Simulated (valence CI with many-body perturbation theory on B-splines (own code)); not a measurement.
## E1 line list for Hs27+

Computed by configuration interaction combined with many-body perturbation theory (CI+MBPT): three valence electrons over a frozen Dirac-Fock core [Xe] 4f14 5d10, a basis of 8 s, 8 p, 9 d, 9 f, 6 g, 3 h, 2 i functions for each j, with the one-electron correlation potential Σ1, the two-electron term Σ2, the three-electron term Σ3, Breit, model QED; selected CI, second order for the rest (own B-spline code, finite nucleus).

No measured spectrum was set against this ion. As an estimate, large intervals hold to a few tenths of a per cent, small ones and those within an open d or f shell to about a per cent. Core correlation moves these levels by up to 10000 cm⁻¹, and in measured spectra 5 to 20 % of such shifts remained as error; rates that hang on mixing are uncertain with them. The start configuration was taken from a lighter ion of the sequence.

Lines 151 to 200 of 229 in falling wavelength, among levels below 185260 cm⁻¹, chosen from the strongest by gf and those to the six lowest levels. Wavelengths and rates use the calculated energies. Electric multipoles are in the length gauge, E1 and E2 with the static RPA response of the core. Weak lines are less certain than strong ones. Lines between different terms over intervals too small for the method are left out, as are lines whose strength nearly cancels. Where a level lies close to another of its J and parity, the split of strength between their lines is uncertain. The highest levels of a list are the least certain.

Levels are named by their leading jj configuration (3d3/2^4 stands for four electrons in 3d with j = 3/2), which in mixed levels can hold well under half, so a name can repeat and another be missing. Letters in brackets count levels of one name in rising energy.

```
λ vac (Å)                        Upper                        Lower   A (s⁻¹)  log gf  Branch %
     1363    (5f5/2 5f7/2^2) J=7/2 [c]   (5f5/2 5f7/2 6s) J=9/2 [b]  3.14e+04   -4.16      30.4
     1357    (5f5/2^2 5f7/2) J=9/2 [b]           (5f5/2^2 6s) J=7/2  1.59e+03   -5.36      20.5
     1348    (5f5/2 5f7/2^2) J=9/2 [c]   (5f5/2 5f7/2 6s) J=9/2 [b]  2.09e+03   -5.25       4.9
     1335             (5f7/2^3) J=11/2  (5f5/2 5f7/2 6s) J=11/2 [b]  1.39e+04   -4.35      14.2
     1326  (5f5/2 5f7/2 6s) J=11/2 [a]              (5f5/2^3) J=9/2  7.95e+02   -5.60      21.6
     1308           (5f7/2^2 6s) J=7/2           (5f5/2 6s^2) J=5/2  7.94e+03   -4.79       7.9
     1280           (5f7/2^2 6s) J=9/2    (5f5/2^2 5f7/2) J=9/2 [a]  1.20e+04   -4.53      40.5
     1274   (5f5/2 5f7/2 6s) J=9/2 [a]              (5f5/2^3) J=9/2  3.18e+02   -6.11       9.3
     1273           (5f7/2^2 6s) J=7/2    (5f5/2^2 5f7/2) J=7/2 [a]  1.46e+04   -4.55      14.5
     1268    (5f5/2 5f7/2^2) J=3/2 [a]           (5f5/2^2 6s) J=5/2  9.02e+03   -5.06      41.8
     1264   (5f5/2 5f7/2 6s) J=3/2 [b]              (5f5/2^3) J=5/2  4.89e+04   -4.33      25.6
     1241   (5f5/2 5f7/2 6s) J=7/2 [a]              (5f5/2^3) J=9/2  1.12e+04   -4.68      86.6
     1228          (5f7/2^2 6s) J=11/2       (5f5/2^2 5f7/2) J=13/2  5.67e+04   -3.81      59.6
     1221    (5f5/2 5f7/2^2) J=7/2 [d]   (5f5/2 5f7/2 6s) J=5/2 [a]  1.31e+04   -4.63       1.8
     1219           (5f7/2^2 6s) J=3/2    (5f5/2^2 5f7/2) J=5/2 [b]  1.18e+05   -3.98      26.8
     1212   (5f5/2 5f7/2 6s) J=3/2 [a]              (5f5/2^3) J=3/2  1.77e+03   -5.81       5.3
     1212   (5f5/2 5f7/2 6s) J=5/2 [b]              (5f5/2^3) J=3/2  6.28e+02   -6.08       2.9
     1204    (5f5/2 5f7/2^2) J=7/2 [c]   (5f5/2 5f7/2 6s) J=9/2 [a]  5.74e+03   -5.00       5.6
     1192             (5f7/2^3) J=11/2      (5f5/2 5f7/2 6s) J=13/2  5.03e+04   -3.89      51.1
     1179    (5f5/2 5f7/2^2) J=9/2 [a]           (5f5/2^2 6s) J=9/2  8.62e+03   -4.75      61.9
     1171              (5f7/2^3) J=9/2   (5f5/2 5f7/2 6s) J=7/2 [b]  2.24e+03   -5.34       2.0
     1170    (5f5/2 5f7/2^2) J=3/2 [a]           (5f5/2^2 6s) J=3/2  8.01e+03   -5.18      37.1
     1160    (5f5/2 5f7/2^2) J=7/2 [a]           (5f5/2^2 6s) J=9/2  1.01e+03   -5.79       6.3
     1154    (5f5/2 5f7/2^2) J=5/2 [a]           (5f5/2^2 6s) J=5/2  1.54e+04   -4.74      74.5
     1133   (5f5/2 5f7/2 6s) J=9/2 [b]              (5f5/2^3) J=9/2  4.69e+04   -4.04      92.8
     1128           (5f7/2^2 6s) J=7/2    (5f5/2^2 5f7/2) J=9/2 [a]  6.10e+04   -4.03      60.3
     1121           (5f7/2^2 6s) J=5/2           (5f5/2 6s^2) J=5/2  1.70e+04   -4.72      16.8
     1116   (5f5/2 5f7/2^2) J=11/2 [a]           (5f5/2^2 6s) J=9/2  9.23e+02   -5.68      20.6
     1112    (5f5/2 5f7/2^2) J=7/2 [b]           (5f5/2^2 6s) J=9/2  7.14e+04   -3.98      78.5
     1112              (5f7/2^3) J=9/2   (5f5/2 5f7/2 6s) J=9/2 [b]  2.56e+04   -4.32      22.6
     1078   (5f5/2 5f7/2 6s) J=7/2 [b]              (5f5/2^3) J=9/2  6.92e+04   -4.02      86.8
     1077    (5f5/2 5f7/2^2) J=7/2 [d]   (5f5/2 5f7/2 6s) J=9/2 [a]  2.95e+04   -4.39       4.1
     1074           (5f7/2^2 6s) J=5/2    (5f5/2^2 5f7/2) J=3/2 [a]  7.86e+03   -5.09       7.8
     1074   (5f5/2 5f7/2 6s) J=3/2 [b]              (5f5/2^3) J=3/2  9.58e+04   -4.18      50.1
     1072    (5f5/2 5f7/2^2) J=5/2 [a]           (5f5/2^2 6s) J=3/2  1.83e+01   -7.72       0.1
     1069    (5f5/2 5f7/2^2) J=9/2 [a]           (5f5/2^2 6s) J=7/2  1.23e+00   -8.68       0.0
     1069           (5f7/2^2 6s) J=5/2    (5f5/2^2 5f7/2) J=5/2 [a]  3.64e+04   -4.43      36.1
     1053    (5f5/2 5f7/2^2) J=7/2 [a]           (5f5/2^2 6s) J=7/2  9.09e+02   -5.92       5.7
     1035             (5f7/2^3) J=11/2   (5f5/2 5f7/2 6s) J=9/2 [b]  5.01e+03   -5.02       5.1
     1016           (5f7/2^2 6s) J=3/2           (5f5/2 6s^2) J=5/2  1.29e+05   -4.10      29.4
     1014    (5f5/2 5f7/2^2) J=7/2 [b]           (5f5/2^2 6s) J=7/2  1.25e+04   -4.81      13.7
     1007        (5f5/2 5f7/2^2) J=1/2           (5f5/2^2 6s) J=3/2  1.69e+03   -6.29       3.4
     1001    (5f5/2 5f7/2^2) J=3/2 [b]           (5f5/2^2 6s) J=5/2  1.45e+05   -4.06      66.2
    984.6    (5f5/2 5f7/2^2) J=9/2 [b]           (5f5/2^2 6s) J=9/2  1.86e+04   -4.57      49.8
    977.3           (5f7/2^2 6s) J=3/2    (5f5/2^2 5f7/2) J=3/2 [a]  9.13e+04   -4.28      20.8
    974.7       (5f5/2 5f7/2 6s) J=1/2              (5f5/2^3) J=3/2  1.08e+05   -4.51      63.5
    973.2              (5f7/2^3) J=9/2  (5f5/2 5f7/2 6s) J=11/2 [a]  4.75e+04   -4.17      42.0
    972.9          (5f7/2^2 6s) J=11/2   (5f5/2^2 5f7/2) J=11/2 [a]  1.62e+04   -4.56      17.0
    972.8           (5f7/2^2 6s) J=3/2    (5f5/2^2 5f7/2) J=5/2 [a]  6.63e+04   -4.42      15.1
    966.8    (5f5/2^2 5f7/2) J=7/2 [c]           (5f5/2^2 6s) J=9/2  1.03e+04   -4.94      22.5
```

A run of the calculation behind this took 2.9 min (wall time) on one thread of Intel Xeon Platinum 8488C (Sapphire Rapids). The host was shared with other jobs, which can slow a run.
